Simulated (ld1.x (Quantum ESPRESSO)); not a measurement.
# Pseudopotential generation for Eu (Z = 63): TM, PBEsol, scalar-relativistic.

Input for ld1.x (Quantum ESPRESSO) 7.5:

```
&input
   title='Eu', zed=63., rel=1, dft='PBESOL', iswitch=3,
   config='[Xe] 4f7 5d0 6s0 6p0',
   nld=4, rlderiv=2.65, eminld=-13.0, emaxld=5.0, deld=0.04
 /
 &inputp
   pseudotype=2, tm=.true., lloc=0,
   nlcc=.true., rcore=0.70,
   file_pseudopw='Eu.UPF', file_wfcaegen='ae.wfc', file_wfcncgen='nc.wfc', file_beta='beta', file_chi='chi'
 /
4
5P  2  1   6.00   0.00  2.25  2.25  0.0
4D  3  2  10.00   0.00  0.95  0.95  0.0
4F  4  3   7.00   0.00  0.70  0.70  0.0
5S  1  0   2.00   0.00  2.45  2.45  0.0
 &test
   configts(1)='4d10 4f7 5s2 5p6 5d0 6s0 6p0'
 /
```

Command:

```bash
ld1.x < Eu.in > Eu.out
```

The program printed (shortened: banner, matrices, multipoles, cross overlaps and the repeated all-electron block are left out):

```
Program LD1 v.7.5
     --------------------------- All-electron run ----------------------------

     Eu
     scalar relativistic calculation

     atomic number is 63.00
     dft =PBESOL   lsd =0 sic =0 latt =0  beta=0.20 tr2=1.0E-14
     Exchange-correlation= PBESOL
                           (   1   4  10   8   0   0   0)
     mesh =1261 r(mesh) = 100.16965 a.u. xmin = -7.00 dx = 0.01250
     1 Ry =  13.60569312 eV, c = 137.03599908

     n l     nl                  e(Ry)          e(Ha)          e(eV)
     1 0     1S 1( 2.00)     -3554.7241     -1777.3620    -48364.4849
     2 0     2S 1( 2.00)      -584.5768      -292.2884     -7953.5728
     2 1     2P 1( 6.00)      -520.9918      -260.4959     -7088.4549
     3 0     3S 1( 2.00)      -129.3851       -64.6925     -1760.3737
     3 1     3P 1( 6.00)      -109.6005       -54.8002     -1491.1907
     4 0     4S 1( 2.00)       -26.4559       -13.2279      -359.9503
     4 1     4P 1( 6.00)       -19.9484        -9.9742      -271.4116
     3 2     3D 1(10.00)       -83.1440       -41.5720     -1131.2317
     5 0     5S 1( 2.00)        -4.2828        -2.1414       -58.2707
     5 1     5P 1( 6.00)        -2.7407        -1.3703       -37.2885
     4 2     4D 1(10.00)       -10.8865        -5.4432      -148.1182
     4 3     4F 1( 7.00)        -1.1889        -0.5944       -16.1756
     5 2     5D 1( 0.00)        -0.9966        -0.4983       -13.5591
     6 0     6S 1( 0.00)        -1.0137        -0.5069       -13.7921
     6 1     6P 1( 0.00)        -0.7159        -0.3579        -9.7401

     final scf error:  6.2E-16 reached in  26 iterations

     Etot =  -21679.348672 Ry,  -10839.674336 Ha, -294962.565144 eV

     Ekin =   23226.000392 Ry,   11613.000196 Ha,  316005.833810 eV
     Encl =  -52792.062513 Ry,  -26396.031257 Ha, -718272.601886 eV
     Eh   =    8362.607807 Ry,    4181.303903 Ha,  113779.075525 eV
     Exc  =    -475.894358 Ry,    -237.947179 Ha,   -6474.872592 eV

     normalization and overlap integrals

     s(1S/1S) =  1.000000  <r> =   0.0223  <r2> =    0.0007  r(max) =   0.0142
     s(2S/2S) =  1.000000  <r> =   0.0951  <r2> =    0.0107  r(max) =   0.0806
     s(2P/2P) =  1.000000  <r> =   0.0839  <r2> =    0.0086  r(max) =   0.0652
     s(3S/3S) =  1.000000  <r> =   0.2497  <r2> =    0.0712  r(max) =   0.2304
     s(3P/3P) =  1.000000  <r> =   0.2481  <r2> =    0.0713  r(max) =   0.2247
     s(4S/4S) =  1.000000  <r> =   0.5662  <r2> =    0.3619  r(max) =   0.5256
     s(4P/4P) =  1.000000  <r> =   0.5996  <r2> =    0.4091  r(max) =   0.5526
     s(3D/3D) =  1.000000  <r> =   0.2260  <r2> =    0.0600  r(max) =   0.1839
     s(5S/5S) =  1.000000  <r> =   1.3786  <r2> =    2.1381  r(max) =   1.2298
     s(5P/5P) =  1.000000  <r> =   1.6155  <r2> =    2.9604  r(max) =   1.4111
     s(4D/4D) =  1.000000  <r> =   0.6545  <r2> =    0.4974  r(max) =   0.5737
     s(4F/4F) =  1.000000  <r> =   0.9549  <r2> =    1.2342  r(max) =   0.5956
     s(5D/5D) =  1.000000  <r> =   2.5072  <r2> =    7.3428  r(max) =   2.0024
     s(6S/6S) =  1.000000  <r> =   3.5172  <r2> =   13.8256  r(max) =   3.1799
     s(6P/6P) =  1.000000  <r> =   4.3197  <r2> =   20.8859  r(max) =   3.8840

     ------------------------ End of All-electron run ------------------------

     --------------------- Generating NC pseudopotential ---------------------

      Generating local pot.: lloc=0, matching radius rcloc =   2.4500

      Computing core charge for nlcc:

       r > 0.70 : true rho core
       r < 0.70 : rho core = a sin(br)/r    a=  33.35  b=   3.67

      Integrated core pseudo-charge :   8.88

      Wfc   5P  rcut= 2.241  Using Troullier-Martins method

      Wfc   4D  rcut= 0.958  Using Troullier-Martins method

      Wfc   4F  rcut= 0.692  Using Troullier-Martins method

     ------------------- End of pseudopotential generation -------------------

     Computing logarithmic derivative in   2.65285

       Warning: n=3, l=2 expected 0 nodes, found 1
       Setting wfc to zero for this iteration
       (This warning will only be printed once per wavefunction)

       Warning: n=4, l=3 expected 0 nodes, found 1
       Setting wfc to zero for this iteration
       (This warning will only be printed once per wavefunction)

     Computing logarithmic derivative in   2.65285
     Computing the partial wave expansion
       no projector for channel:   0
     R is outside the sphere for l=    1 j= 0.00
     R is outside the sphere for l=    2 j= 0.00
     R is outside the sphere for l=    3 j= 0.00

     ---------------------- Testing the pseudopotential ----------------------

     Eu
     scalar relativistic calculation

     atomic number is 63.00   valence charge is 27.00
     dft =PBESOL   lsd =0 sic =0 latt =0  beta=0.20 tr2=1.0E-14
     mesh =1261 r(mesh) = 100.16965 xmin = -7.00 dx = 0.01250

     n l     nl             e AE (Ry)        e PS (Ry)    De AE-PS (Ry)
     3 2     4D   1(10.00)      -10.88649      -10.88659        0.00010
     4 3     4F   1( 7.00)       -1.18888       -1.18782       -0.00106
     1 0     5S   1( 2.00)       -4.28282       -4.28281       -0.00000
     2 1     5P   1( 6.00)       -2.74066       -2.74066        0.00000
     4 2     5D   1( 0.00)       -0.99657       -0.96338       -0.03320  !
     2 0     6S   1( 0.00)       -1.01370       -1.21747        0.20377  !
     3 1     6P   1( 0.00)       -0.71589       -0.68105       -0.03484  !

     eps = 5.2E-15  iter = 12

     Etot =  -21679.348672 Ry,  -10839.674336 Ha, -294962.565144 eV
     Etotps =  -729.135947 Ry,    -364.567973 Ha,   -9920.399936 eV

     Ekin =     512.860103 Ry,     256.430052 Ha,    6977.817178 eV
     Encl =   -1214.449849 Ry,    -607.224925 Ha,  -16523.431960 eV
     Ehrt =     575.811855 Ry,     287.905927 Ha,    7834.319394 eV
     Ecxc =     -85.735561 Ry,     -42.867780 Ha,   -1166.491733 eV
     (Ecc =     -21.849727 Ry,     -10.924864 Ha,    -297.280681 eV)
     Epseu=    -517.622495 Ry,    -258.811247 Ha,   -7042.612816 eV

     ---------------------- End of pseudopotential test ----------------------
```

Generation and configuration tests took about 13 s on one core of a shared server CPU.

Transferability test of the new file with ld1.x, input:

```
&input
   title='Eu', zed=63., rel=1, dft='PBESOL', iswitch=2,
   config='[Xe] 4f7 5d0 6s0 6p0'
 /
 &test
   file_pseudo='Eu.UPF', nconf=8,
   configts(1)='4d10 4f7 5s2 5p6 5d0 6s0 6p0',
   configts(2)='4d10 4f7 5s2 5p6 5d0 6s2 6p0',
   configts(3)='4d10 4f7 5s2 5p6 5d0 6s1 6p0',
   configts(4)='4d10 4f6 5s2 5p6 5d0 6s0 6p0',
   configts(5)='4d10 4f5 5s2 5p6 5d0 6s0 6p0',
   configts(6)='4d10 4f8 5s2 5p6 5d0 6s0 6p0',
   configts(7)='4d10 4f7 5s2 5p6 5d0 6s1.5 6p0',
   configts(8)='4d10 4f7 5s2 5p6 5d0 6s0 6p1'
 /
```

```bash
ld1.x < Eu.test.in > Eu.test.out
```

Pseudopotential blocks of its output, shortened (energy terms left out; the distinct warnings before each block abridged to one line each):

```
     Warning: n=3, l=2 expected 0 nodes, found 1
     Warning: n=4, l=3 expected 0 nodes, found 1
     ---------------------- Testing the pseudopotential ----------------------

     n l     nl             e AE (Ry)        e PS (Ry)    De AE-PS (Ry)
     3 2     4D   1(10.00)      -10.88649      -10.88659        0.00010
     4 3     4F   1( 7.00)       -1.18888       -1.18782       -0.00106
     1 0     5S   1( 2.00)       -4.28282       -4.28281       -0.00000
     2 1     5P   1( 6.00)       -2.74066       -2.74066        0.00000
     4 2     5D   1( 0.00)       -0.99657       -0.96338       -0.03320  !
     2 0     6S   1( 0.00)       -1.01370       -1.21747        0.20377  !
     3 1     6P   1( 0.00)       -0.71589       -0.68105       -0.03484  !

     eps = 1.8E-15  iter = 13

     Etot =  -21679.348672 Ry,  -10839.674336 Ha, -294962.565144 eV
     Etotps =  -729.135946 Ry,    -364.567973 Ha,   -9920.399924 eV

     ---------------------- End of pseudopotential test ----------------------

          Warning: convergence not achieved
     Warning: n=1, l=0 expected 0 nodes, found 1
     Warning: n=2, l=0 expected 1 nodes, found 0
     Warning: n=2, l=1 expected 0 nodes, found 1
     ---------------------- Testing the pseudopotential ----------------------

     n l     nl             e AE (Ry)        e PS (Ry)    De AE-PS (Ry)
     3 2     4D   1(10.00)       -9.90120       -0.11853       -9.78267  !
     4 3     4F   1( 7.00)       -0.20258       -0.00547       -0.19711  !
     1 0     5S   1( 2.00)       -3.28520       -0.00000       -3.28520  !
     2 1     5P   1( 6.00)       -1.74866       -0.01904       -1.72962  !
     4 2     5D   1( 0.00)       -0.11575       -0.11575        0.00000
     2 0     6S   1( 2.00)       -0.26760       -0.17637       -0.09122  !
     3 1     6P   1( 0.00)       -0.08668       -0.08668        0.00000

     eps = 1.0E+00  iter =201

     Etot =  -21680.610364 Ry,  -10840.305182 Ha, -294979.731335 eV
     Etotps =   -32.436283 Ry,     -16.218141 Ha,    -441.318108 eV
     dEtot_ae =      -1.261692 Ry
     dEtot_ps =     696.699663 Ry,   Delta E=    -697.961355 Ry

     ---------------------- End of pseudopotential test ----------------------

          Warning: convergence not achieved
     ---------------------- Testing the pseudopotential ----------------------

     n l     nl             e AE (Ry)        e PS (Ry)    De AE-PS (Ry)
     3 2     4D   1(10.00)      -10.35580       -0.91391       -9.44189  !
     4 3     4F   1( 7.00)       -0.65801       -0.01777       -0.64024  !
     1 0     5S   1( 2.00)       -3.74567       -0.00000       -3.74567  !
     2 1     5P   1( 6.00)       -2.20792       -0.01835       -2.18956  !
     4 2     5D   1( 0.00)       -0.52492       -0.52492        0.00000
     2 0     6S   1( 1.00)       -0.62627       -0.32753       -0.29874  !
     3 1     6P   1( 0.00)       -0.38991       -0.38991        0.00000

     eps = 1.5E-01  iter =201

     Etot =  -21680.166761 Ry,  -10840.083381 Ha, -294973.695806 eV
     Etotps =   -41.055252 Ry,     -20.527626 Ha,    -558.585165 eV
     dEtot_ae =      -0.818089 Ry
     dEtot_ps =     688.080693 Ry,   Delta E=    -688.898782 Ry

     ---------------------- End of pseudopotential test ----------------------

          ---------------------- Testing the pseudopotential ----------------------

     n l     nl             e AE (Ry)        e PS (Ry)    De AE-PS (Ry)
     3 2     4D   1(10.00)      -12.22209      -12.25421        0.03212  !
     4 3     4F   1( 6.00)       -2.43627       -2.45859        0.02231  !
     1 0     5S   1( 2.00)       -5.36051       -5.40447        0.04396  !
     2 1     5P   1( 6.00)       -3.74583       -3.75189        0.00606  !
     4 2     5D   1( 0.00)       -1.80325       -1.71728       -0.08597  !
     2 0     6S   1( 0.00)       -1.62093       -1.99429        0.37335  !
     3 1     6P   1( 0.00)       -1.23618       -1.15754       -0.07864  !

     eps = 6.2E-15  iter = 19

     Etot =  -21677.552238 Ry,  -10838.776119 Ha, -294938.123406 eV
     Etotps =  -727.333830 Ry,    -363.666915 Ha,   -9895.880890 eV
     dEtot_ae =       1.796435 Ry
     dEtot_ps =       1.802116 Ry,   Delta E=      -0.005681 Ry

     ---------------------- End of pseudopotential test ----------------------

          ---------------------- Testing the pseudopotential ----------------------

     n l     nl             e AE (Ry)        e PS (Ry)    De AE-PS (Ry)
     3 2     4D   1(10.00)      -13.76340      -13.84949        0.08609  !
     4 3     4F   1( 5.00)       -3.88256       -3.94739        0.06482  !
     1 0     5S   1( 2.00)       -6.55418       -6.68198        0.12780  !
     2 1     5P   1( 6.00)       -4.85732       -4.87171        0.01440  !
     4 2     5D   1( 0.00)       -2.72439       -2.56300       -0.16138  !
     2 0     6S   1( 0.00)       -2.30609       -2.92337        0.61728  !
     3 1     6P   1( 0.00)       -1.84126       -1.69711       -0.14415  !

     eps = 5.6E-15  iter = 18

     Etot =  -21674.404372 Ry,  -10837.202186 Ha, -294895.294516 eV
     Etotps =  -724.146452 Ry,    -362.073226 Ha,   -9852.514402 eV
     dEtot_ae =       4.944300 Ry
     dEtot_ps =       4.989494 Ry,   Delta E=      -0.045194 Ry

     ---------------------- End of pseudopotential test ----------------------

          Warning: convergence not achieved
     ---------------------- Testing the pseudopotential ----------------------

     n l     nl             e AE (Ry)        e PS (Ry)    De AE-PS (Ry)
     3 2     4D   1(10.00)       -9.88362       -2.55163       -7.33199  !
     4 3     4F   1( 8.00)       -0.24853       -0.02237       -0.22616  !
     1 0     5S   1( 2.00)       -3.41412       -0.00000       -3.41412  !
     2 1     5P   1( 6.00)       -1.92042       -0.30646       -1.61396  !
     4 2     5D   1( 0.00)       -0.36548       -0.36548        0.00000
     2 0     6S   1( 0.00)       -0.51849       -0.51849        0.00000
     3 1     6P   1( 0.00)       -0.31457       -0.31457        0.00000

     eps = 2.5E-01  iter =201

     Etot =  -21680.032745 Ry,  -10840.016373 Ha, -294971.872427 eV
     Etotps =   -58.886652 Ry,     -29.443326 Ha,    -801.193720 eV
     dEtot_ae =      -0.684073 Ry
     dEtot_ps =     670.249294 Ry,   Delta E=    -670.933366 Ry

     ---------------------- End of pseudopotential test ----------------------

          Warning: convergence not achieved
     ---------------------- Testing the pseudopotential ----------------------

     n l     nl             e AE (Ry)        e PS (Ry)    De AE-PS (Ry)
     3 2     4D   1(10.00)      -10.11787       -0.73161       -9.38626  !
     4 3     4F   1( 7.00)       -0.41971       -0.01133       -0.40838  !
     1 0     5S   1( 2.00)       -3.50467       -0.00000       -3.50467  !
     2 1     5P   1( 6.00)       -1.96778       -0.01642       -1.95136  !
     4 2     5D   1( 0.00)       -0.31120       -0.31120        0.00000
     2 0     6S   1( 1.50)       -0.44219       -0.31797       -0.12422  !
     3 1     6P   1( 0.00)       -0.23297       -0.23297        0.00000

     eps = 4.2E-01  iter =201

     Etot =  -21680.433479 Ry,  -10840.216739 Ha, -294977.324687 eV
     Etotps =   -39.002721 Ry,     -19.501360 Ha,    -530.659047 eV
     dEtot_ae =      -1.084806 Ry
     dEtot_ps =     690.133225 Ry,   Delta E=    -691.218032 Ry

     ---------------------- End of pseudopotential test ----------------------

          ---------------------- Testing the pseudopotential ----------------------

     n l     nl             e AE (Ry)        e PS (Ry)    De AE-PS (Ry)
     3 2     4D   1(10.00)      -10.44714      -10.47087        0.02372  !
     4 3     4F   1( 7.00)       -0.74969       -0.77145        0.02176  !
     1 0     5S   1( 2.00)       -3.84108       -3.86380        0.02273  !
     2 1     5P   1( 6.00)       -2.30110       -2.32232        0.02122  !
     4 2     5D   1( 0.00)       -0.59354       -0.58222       -0.01132  !
     2 0     6S   1( 0.00)       -0.67546       -0.84813        0.17267  !
     3 1     6P   1( 1.00)       -0.44048       -0.42917       -0.01131  !

     eps = 2.4E-15  iter = 20

     Etot =  -21679.931251 Ry,  -10839.965626 Ha, -294970.491534 eV
     Etotps =  -729.698894 Ry,    -364.849447 Ha,   -9928.059229 eV
     dEtot_ae =      -0.582579 Ry
     dEtot_ps =      -0.562949 Ry,   Delta E=      -0.019630 Ry

     ---------------------- End of pseudopotential test ----------------------
```
